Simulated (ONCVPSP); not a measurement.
**Building the ONCV potential for Ac (Z = 89) (PBE, scalar-relativistic).**

- Element: Ac (Z = 89)
- Generator: ONCVPSP 4.0.1
- Type: optimised norm-conserving Vanderbilt (ONCV)
- Functional: PBE
- Relativity: scalar-relativistic
- Frozen core: [Xe] 4f14 5d10
- Valence charge: 11
- Reference configuration: 6s2 6p6 6d1 7s1.5 (charge +0.5)
- Partial waves: 6s+7s: rc 2.70 bohr, ncon 3, nbas 8, qcut 5 1/bohr, 2 projectors; 6p: rc 2.58 bohr, ncon 3, nbas 8, qcut 4.6 1/bohr, 2 projectors, debl 0.8 Ha; 6d: rc 4.46 bohr, ncon 4, nbas 8, qcut 4.2 1/bohr, 1 projector; f scattering state at 0.33 Ha: rc 3.40 bohr, ncon 4, nbas 9, qcut 4.3 1/bohr, 2 projectors, debl 3.4 Ha
- Local potential: polynomial inside 2.08 bohr (lpopt 5, dvloc0 0 Ha)
- Core correction: polynomial model core, fcfact 0.15

In the p channel the program set the typed energies aside and used -0.841, 0.250 Ha. In the f channel the program set the typed energies aside and used -0.097, 3.303 Ha.

Poles of the logarithmic derivatives, all-electron (AE) and pseudo (PS). s: poles at -1.5, 2.2 (AE) and -1.5, 1.9, 2.7 (PS) Ha. p: poles at -0.4, 3.8 (AE) and -0.4, 3.2 (PS) Ha. d: poles at -0.1, 1.1, 2.9 (AE) and -0.1, 1.0, 2.2, 4.0 (PS) Ha. f: poles at -0.0, 1.5, 4.0 (AE) and 0.0, 3.7 (PS) Ha. Test radii: s 2.73, p 2.62, d 4.52, f 3.45 bohr.

- Cutoffs needed: 7.6 Ha and 9.2 Ha (the cutoffs (Ha) at which the residual kinetic energy of the hardest occupied pseudo-wave falls to 1 and 0.1 mHa per electron) The cutoffs count occupied waves only; projector 2 of the f channel, the hardest unoccupied one, needs 36 Ha at the loose tolerance.
- Ghost test: no bound ghost flagged; GHOST(+) flagged for s at 59.2 eV
- Largest excitation error: -6.9 meV (all-electron minus pseudo) for 6s2 6p6 6d1 7s0, out of 4 test configurations
- rms error of d²Exc/dni dnj: 3.88 mHa without and 0.74 mHa with the model core

Cost: the ONCVPSP run behind this took 7 s on one thread (processor not recorded).
